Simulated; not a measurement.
C2H6F2N2W⁻, that is W(NMe)2F2 with one electron more. The state is a doublet with charge -1. Geometry PBE0-D4/def2-SVP, that of the neutral singlet; atoms count from 1.

| atom | x (Å) | y (Å) | z (Å) |
| --- | --- | --- | --- |
| W1 | 1.210 | -0.777 | 0.471 |
| N2 | -0.384 | -1.424 | 0.204 |
| C3 | -1.760 | -1.488 | -0.130 |
| H4 | -1.921 | -2.174 | -0.980 |
| H5 | -2.348 | -1.869 | 0.723 |
| H6 | -2.166 | -0.499 | -0.408 |
| N7 | 1.164 | 0.923 | 0.098 |
| C8 | 0.666 | 2.191 | -0.296 |
| H9 | 0.812 | 2.931 | 0.510 |
| H10 | 1.202 | 2.557 | -1.188 |
| H11 | -0.411 | 2.156 | -0.536 |
| F12 | 2.361 | -1.592 | -0.782 |
| F13 | 1.575 | -0.934 | 2.314 |

In the def2 sets W takes a core potential; there is no spin–orbit coupling. The highest occupied level of the charge -1 doublet lies above zero (up to 1.93 eV). By energy differences it is unbound by 0.41 eV (vertical, against the charge 0 singlet, at PBE0-D4/def2-TZVPD) and held by the finite basis.

Q: Estimate the Mulliken populations from the PBE0/def2-TZVPD orbitals of the program.

A: 
| atom | charge (e) | spin (α − β) | d electrons |
| --- | --- | --- | --- |
| W1 | 0.79 | 1.11 | 3.58 |
| N2 | -0.29 | -0.11 | – |
| C3 | -0.73 | 0.18 | – |
| H4 | 0.19 | -0.01 | – |
| H5 | 0.19 | -0.01 | – |
| H6 | 0.21 | -0.04 | – |
| N7 | -0.29 | -0.11 | – |
| C8 | -0.73 | 0.18 | – |
| H9 | 0.19 | -0.01 | – |
| H10 | 0.19 | -0.01 | – |
| H11 | 0.21 | -0.04 | – |
| F12 | -0.46 | -0.07 | – |
| F13 | -0.46 | -0.06 | – |
Mulliken values depend strongly on the basis. With diffuse functions, as here, like atoms can get unlike values, and bond orders can come out too low or too high.

Q: Where does the spin sit?

A: Summed by element: W 1.11, N -0.21, C 0.35, H -0.11, F -0.13, of 1 unpaired in all. Largest on single atoms: W1 1.11, C3 0.18, C8 0.18.

Q: And the Mayer bond orders between heavy atoms (over 0.3)?

A: W1–N2 1.66 (1.74 Å); W1–C3 0.46 (3.11 Å); W1–N7 1.66 (1.74 Å); W1–C8 0.46 (3.11 Å); W1–F12 0.58 (1.89 Å); W1–F13 0.59 (1.89 Å); N2–C3 0.67 (1.42 Å); N7–C8 0.67 (1.42 Å).
